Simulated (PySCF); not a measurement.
A side-by-side comparison of computed properties.

First species: C7H8N2O.
Geometry (GFN2-xTB, Å), atoms numbered from 1 in this order:
```xyz
18
C7H8N2O angstrom
C     -1.7755    0.0152    1.0664
C     -0.9481   -0.1805   -0.2076
C     -0.1257   -1.4254   -0.1643
C      1.1786   -1.1435   -0.1638
C      2.2424   -2.0599   -0.1027
N      3.1159   -2.8006   -0.0513
C      1.4116    0.3432   -0.2394
N      0.0645    0.8615   -0.3629
C     -0.2534    2.1266   -0.6747
O     -1.3780    2.5406   -0.8192
H     -1.1321    0.0005    1.9435
H     -2.2836    0.9737    1.0133
H     -2.5156   -0.7754    1.1545
H     -1.6266   -0.1605   -1.0710
H     -0.5673   -2.4037   -0.1120
H      1.9104    0.7130    0.6673
H      2.0297    0.6168   -1.1028
H      0.6440    2.7647   -0.7849
```

Second species: C9H9FN2.
Geometry (GFN2-xTB, Å), atoms numbered from 1 in this order:
```
atom  x, y, z in Å
F1     3.121   -1.934    1.520
C2     2.534   -0.910    0.858
C3     3.328    0.090    0.330
C4     2.699    1.128   -0.343
C5     1.329    1.158   -0.481
C6     0.539    0.136    0.061
N7    -0.822    0.171   -0.078
C8    -1.752   -0.835    0.445
C9    -3.119   -0.297    0.004
C10   -2.709    0.966   -0.714
N11   -1.454    1.163   -0.724
C12    1.159   -0.915    0.741
H13    4.398    0.050    0.447
H14    3.295    1.923   -0.765
H15    0.838    1.963   -1.003
H16   -1.524   -1.813    0.010
H17   -1.656   -0.898    1.533
H18   -3.779   -0.075    0.844
H19   -3.645   -0.977   -0.669
H20   -3.388    1.651   -1.181
H21    0.599   -1.726    1.176
```

Levels: PBE0/pcSseg-1 for HOMO energy, LUMO energy and HOMO–LUMO gap. Geometries: GFN2-xTB. Each structure is a single optimised conformer of the isolated species, non-relativistic unless stated; the electronic structure was computed with PySCF and density fitting.

Values for the first species:

* HOMO energy: -7.48 eV
* LUMO energy: -1.77 eV
* HOMO–LUMO gap: 5.71 eV

Q: Estimate the same properties for the second species, and the change in each.

A: 
```
     property     first    second  second less first
  HOMO energy  -7.48 eV  -5.67 eV           +1.81 eV
  LUMO energy  -1.77 eV  -0.44 eV           +1.33 eV
HOMO–LUMO gap   5.71 eV   5.23 eV           -0.48 eV
```

Of two timed runs behind this (PBE0/pcSseg-1 NMR shielding; inputs of 18 to 21 atoms), the shorter took 36 s of wall time and the longer 52 s, on one thread of Arm Neoverse V2 (where recorded). Some hosts were shared with other jobs, which can slow a run.
